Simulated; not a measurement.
Reactions of C2H4FNS, SMILES `NC=C(F)S`.

Computed with an electronic-structure code on PBE0-D4/def2-TZVP structures; ΔE is electronic, products minus reactants. CCSD(T)/CBS is the MP2 limit (def2-TZVPP, def2-QZVPP) plus CCSD(T) − MP2 in def2-TZVPP, frozen cores. This one scheme is used for every species, atoms too. Double bonds are as drawn, so ΔE can hold a change between cis and trans. Functionals use def2-TZVPP. Open shells (•) are unrestricted, without spin–orbit coupling. Spin–orbit coupling would lower the free atoms: a little for C, F, S. One conformer a species, not always the lowest.

| reaction | MP2/CBS(def2) (kJ/mol) | ωB97X-V (kJ/mol) | r2SCAN-D4 (kJ/mol) | PBE-D4 (kJ/mol) | CCSD(T)/CBS(def2) (kJ/mol) |
| --- | --- | --- | --- | --- | --- |
| `N/C=C(/F)S` + H–F → `NC=C(F)F` + H₂S | 54 | 25 | 29 | 36 | 40 |
| `N/C=C(/F)S` → 2 C• + F• + 4 H• + N• + S• | 3440 | 3380 | 3380 | 3514 | 3355 |
| `N/C=C(/F)S` + NH₃ → `N/C=C(\N)F` + H₂S | 7 | -4 | 3 | 5 | 1 |
| `N/C=C(/F)S` + H₂ → `C=C(F)S` + NH₃ | -67 | -63 | -60 | -52 | -71 |
| `N/C=C(/F)S` + CH₃OH → `CO/C(S)=C/N` + H–F | -40 | -19 | -20 | -22 | -30 |
| `N/C=C(/F)S` + H₂ → `N/C=C\S` + H–F | -125 | -101 | -97 | -95 | -117 |
| `N/C=C(/F)S` + SiH₄ → `F/C(S)=C\[SiH3]` + NH₃ | -66 | -51 | -54 | -47 | -61 |

Largest T1 diagnostic: 0.013, for `N/C=C(/F)S`.

Wall-clock times of runs on species here: PBE0-D4/def2-TZVP vibrational analysis (11 runs), 0.15 s to 4 min each. They ran on 2 to 4 threads of various AMD EPYC, Arm Neoverse and Intel Xeon processors (where recorded). Some shared hosts; development build.
